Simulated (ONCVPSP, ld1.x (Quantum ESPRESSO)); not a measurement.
**Hardness and transferability of assorted potentials**

Generated with ld1.x 7.5 (TM, RRKJ, ultrasoft, PAW), atompaw 4.2 or ONCVPSP 4.0.1. The cutoff is in Ry: for ld1.x and atompaw files where the sum of valence levels is converged to 10 mRy in a Bessel basis, for ONCV files where the hardest occupied wave has 1 mHa per electron of residual kinetic energy. The error is the largest all-electron minus pseudo excitation energy over each file’s own test configurations (ionisations up to +4, promotions, holes and added fractions of an electron), all of which were solved. The labels leave out finer settings (local radius, basis sizes, second energies), which also bear on the numbers. Spin-polarised tests are not counted. The rows are a selection from randomly drawn settings: files with unsolved tests, undetermined cutoffs or missed reference levels are left out.

A true bound ghost makes a file unfit for plane-wave use even where its test errors are small: the radial tests pick states by their node count and pass the ghost by.

| element | potential | cutoff (Ry) | largest error (meV) | bound ghosts |
| --- | --- | --- | --- | --- |
| C | ONCV, LDA (Perdew-Wang 92), scalar-relativistic, rc 0.85/2.35/2.15 (spd), local smoothed, core correction no, reference 2s2 2p2, qcut 7.5/6.8/4.8, projectors 3/2/2 | 40 | +922 | s |
| Fe | ONCV, PBEsol, scalar-relativistic, rc 2.25/2.00/1.15 (spd), local smoothed, core correction yes, reference 3d6 4s2, qcut 3.8/4.3/12.9, projectors 2/2/2 | 141 | -208 | s |
| Zr | ONCV, PBE, scalar-relativistic, rc 1.82/1.80/2.80 (spd), local smoothed, core correction yes, reference 4s2 4p6 4d2 5s2, qcut 8.8/6.4/6.2, projectors 2/2/2 | 42 | -93 | none |
| Cs | ONCV, BLYP, fully relativistic, rc 2.80/3.35/3.50 (spd), local smoothed, core correction no, reference 5s2 5p6, qcut 4.2/4.2/2.7, projectors 1/1/1 | 12 | +634 | none |
| W | TM, PBEsol, scalar-relativistic, rc 2.05/2.95/1.65 (spd), local s, core correction no, reference 5d4 6s0 6p0 | 30 | +116 | none |
| Am | ONCV, Wu-Cohen, scalar-relativistic, rc 2.65/2.75/2.75/1.20 (spdf), local smoothed, core correction yes, reference 5f7 6s2 6p6 7s1.75, qcut 5.1/4.2/3.9/8.9, projectors 2/2/2/2 | 258 | -14 | s, p |

(1) Fill in the row for Sb: ONCV, PBEsol, scalar-relativistic, rc 1.30/1.30/1.25 (spd), local d, core correction yes, reference 4s2 4p6 4d10 5s2 5p3, qcut 11.7/13/14.9, projectors 2/2/0.

Results:

(1) cutoff 116 Ry, largest error -20 meV, bound ghosts: none.

Time and hardware: 7 timed runs behind this took 3.1 to 7.3 s of wall time each (median 5.3 s), on one thread (processor not recorded).
